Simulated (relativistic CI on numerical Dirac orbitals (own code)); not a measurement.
One change at a time: Cn⁸⁸⁺

Base calculation: Dirac-Coulomb-Breit CI, orbitals from a KLI potential per configuration, QED by a radiative potential, unscaled Slater integrals.

Configuration list (outside the closed core [Ne]): 3s2 3p6 3d6, 3s2 3p5 3d7, 3s2 3p4 3d8, 3s 3p6 3d7, 3p6 3d8, 3s2 3p6 3d5 4s, 3s 3p5 3d8, 3s2 3p6 3d5 4p, 3s2 3p6 3d5 4d, 3s2 3p4 3d7 4s, 3s2 3p5 3d6 4s, 3s2 3p6 3d5 4f, 3s2 3p6 3d4 4s2, 3s2 3p6 3d5 5s, 3s2 3p5 3d5 4s2, 3s 3p6 3d6 4s. Levels of other configurations are missing.

Variants: (1) P86 correlation estimate; (2) QED terms removed. Shifts of the energy above 3s2 3p6 3d6 3F_4, in eV, for the lowest level and the first level of each name with at least 55 % of one term (blank where a level changes its place among those of its configuration and J or its character, or is not in the variant):

| Level | Base | Δ(1) | Δ(2) |
| --- | --- | --- | --- |
| 3s2 3p6 3d6 3F_4 | 0.00 | 0.00 | 0.00 |
| 3s2 3p6 3d6 3P_0 | 53.59 | 0.00 | +0.01 |
| 3s2 3p6 3d6 3H_6 | 489.28 | 0.00 | -0.93 |
| 3s2 3p6 3d6 3G_5 | 491.46 | 0.00 | -0.93 |
| 3s2 3p6 3d6 3F_3 | 538.18 | 0.00 | -0.92 |
| 3s2 3p6 3d6 3P_1 | 539.63 | 0.00 | -0.92 |
| 3s2 3p6 3d6 5D_2 | 971.97 | 0.00 | -1.85 |
| 3s2 3p6 3d6 5D_0 | 976.28 | 0.00 | -1.85 |
| 3s2 3p6 3d6 3H_5 | 983.19 | 0.00 | -1.85 |
| 3s2 3p6 3d6 1I_6 | 985.44 | 0.00 | -1.85 |
| 3s2 3p5 3d7 3P°_0 | 1071.19 | +0.41 | +4.84 |
| 3s2 3p5 3d7 3F°_4 | 1098.67 | +0.41 | +4.83 |
| 3s2 3p6 3d6 1S_0 | 1099.48 | 0.00 | -1.82 |
| 3s2 3p5 3d7 5G°_5 | 1541.84 | +0.41 | +3.93 |
| 3s2 3p5 3d7 3I°_7 | 1568.27 | +0.41 | +3.94 |
| 3s2 3p5 3d7 3H°_6 | 1593.86 | +0.41 | +3.94 |

At this charge energies of transitions that change n are usually good to better than 1 %, and those within a shell (Δn = 0) to a few per cent.

Ionisation energy from the two ground configurations alone: base 13158.1 eV.

LS names give the leading component of a level, which can be under half, so a name can repeat, a term be missing and a line seem to break the LS rules.

Cost: 3 timed runs behind this needed 2.4 to 3.3 s of wall time each, on one thread (processor not recorded).
